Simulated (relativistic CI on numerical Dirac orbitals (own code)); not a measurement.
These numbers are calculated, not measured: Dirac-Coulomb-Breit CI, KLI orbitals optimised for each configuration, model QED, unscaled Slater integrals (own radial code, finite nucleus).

The strongest absorption lines from the ground level of an ion, among the configurations computed and to levels below about 494 eV (vacuum wavelength in nm, gf): 2.5217 (0.1), 2.5272 (0.18), 2.5298 (6.1), 2.5560 (0.2), 2.5791 (0.15), 2.5819 (2.6), 2.5996 (0.083), 2.6076 (1.4).

(1) Which ion is it?
A. Sg⁵⁷⁺
B. Rg⁶²⁺
C. Md⁵²⁺
D. Rg⁶⁴⁺

Results:

(1) B. Rg⁶²⁺ has 49 electrons and the ground level 4s2 4p6 4d10 4f3 4I°_9/2; the strongest line goes to 4s2 4p6 4d9 4f4 4K_11/2. The pattern of lines fixes the number of electrons, and along that sequence the line energies rise steadily with the charge (about as its square where n changes within one kind of shell, about linearly where n is kept but much faster in heavy ions where fine structure, which grows about as Z⁴, sets the gap, and irregularly where shells cross), which fixes Z. Configurations outside the model, such as inner-shell arrays, can give stronger lines. At this charge energies of transitions that change n are usually good to better than 1 %, and those within a shell (Δn = 0) to a few per cent.

LS names give the leading component of a level, which can be under half, so a name can repeat, a term be missing and a line seem to break the LS rules.

Cost: the calculation behind this took 3.2 s (wall time) on one thread (processor not recorded).
